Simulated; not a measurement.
The berkelium ion Bk35+, configuration [Kr] 4d10 4f14 5s2 (the NIST ground configuration). Calculated with a radial shooting solver on a logarithmic mesh with Libxc functionals: Dirac Kohn-Sham, LB94 model potential, spin-unpolarised, spherical densities, finite nucleus; Fermi nuclear charge, rms radius 5.82 fm (estimated from 0.836 A^(1/3) + 0.57 fm).

X-ray form factor f0, the Fourier transform of the density (f0(0) = 62):

sin(theta)/lambda (1/angstrom),f0 (electrons)
0.05,61.914
0.1,61.657
0.15,61.232
0.2,60.645
0.25,59.905
0.3,59.019
0.4,56.860
0.5,54.273
0.6,51.370
0.8,45.079
1,38.801
1.25,31.806
1.5,26.200
2,18.994

Cost: the run behind this took 0.18 s (wall time) on one thread (processor not recorded).
